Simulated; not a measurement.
Isolated molecules relaxed with PBE0-D4/def2-TZVP; ΔE leaves out vibrations. CBS: MP2 limit from def2 TZ/QZ plus the TZ coupled-cluster correction, frozen cores. This one scheme is used for every species. DFT in def2-TZVPP. HSE06 is defined as in plane-wave codes. Each species was taken in one conformer, which may not be the lowest.

`F[SiH2][CH2][AlH2]` + CH₃OH → `C[O][AlH2]` + `C[SiH2]F`  (ligand exchange at the Al–C bond)

(1) Is it downhill or uphill in electronic energy at CCSD(T)/CBS, and by how much? (Estimate.)

(2) What do these levels give: LDA (SPW92), PBE-D4, revPBE-D4, B97M-V, ωB97X-V, r2SCAN0, HSE06, LC-ωPBE, HF/def2-TZVPP, SCS-MP2/def2-QZVPP, HF/CBS(def2), MP2/CBS(def2)? (Estimate.)

Largest T1 diagnostic among the species: 0.012.

Results:

(1) The calculation gave: Downhill: ΔE = -124.5 kJ/mol.

(2) Computed: LDA (SPW92) -121.7, PBE-D4 -119.0, revPBE-D4 -118.3, B97M-V -129.6, ωB97X-V -126.8, r2SCAN0 -126.6, HSE06 -119.7, LC-ωPBE -123.7, HF/def2-TZVPP -138.5, SCS-MP2/def2-QZVPP -130.6, HF/CBS(def2) -139.4, MP2/CBS(def2) -126.6 kJ/mol.

At CCSD(T), def2-SVP lies −8.5 kJ/mol from the extrapolated value and def2-TZVPP −1.6 kJ/mol. In def2-TZVPP, CCSD(T) changes the Hartree–Fock value by +12.4 kJ/mol (the triples alone add +1.7 kJ/mol) and MP2 changes it by +10.3 kJ/mol.

Wall-clock times of runs on species here (6 to 10 atoms): CCSD(T)/def2-SVP single point (4 runs), 0.55 to 3.6 s each on 2 to 4 threads; CCSD(T)/def2-QZVPP single point, 87 s on 2 threads. They ran on various AMD EPYC and Arm Neoverse processors (where recorded). Some hosts were shared with other jobs. The program was a development build.
